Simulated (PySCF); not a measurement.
Positional isomers: propene cyano+silyl. All species are isolated molecules in the gas phase. One relaxed conformer stands for each flexible species; it need not be the lowest. Strings in code marks are SMILES.

The LUMO from two functionals at the same geometries (B3LYP-D3(BJ)/def2-TZVP), both in PySCF: PBE-D3(BJ)/def2-TZVP and M06-2X/def2-TZVP. 

```csv
species,PBE-D3(BJ)/def2-TZVP (eV)
`C=C(C#N)C[SiH3]`,-2.43
`C/C(C#N)=C/[SiH3]`,-2.63
`C/C(C#N)=C\[SiH3]`,-2.77
`C(/C=C(/C)[SiH3])#N`,-2.63
`N#C/C=C\C[SiH3]`,-2.38
`N#CC/C=C\[SiH3]`,-1.96
```

What does M06-2X/def2-TZVP give for each?


- `C=C(C#N)C[SiH3]`: -0.58
- `C/C(C#N)=C/[SiH3]`: -0.80
- `C/C(C#N)=C\[SiH3]`: -0.97
- `C(/C=C(/C)[SiH3])#N`: -0.80
- `N#C/C=C\C[SiH3]`: -0.56
- `N#CC/C=C\[SiH3]`: -0.05
Over these rows, drawn at random from the members with no instability flagged (it was tested for open shells, ions and some series alone), PBE minus M06-2X: mean -1.84 eV, from -1.91 eV to -1.80 eV.
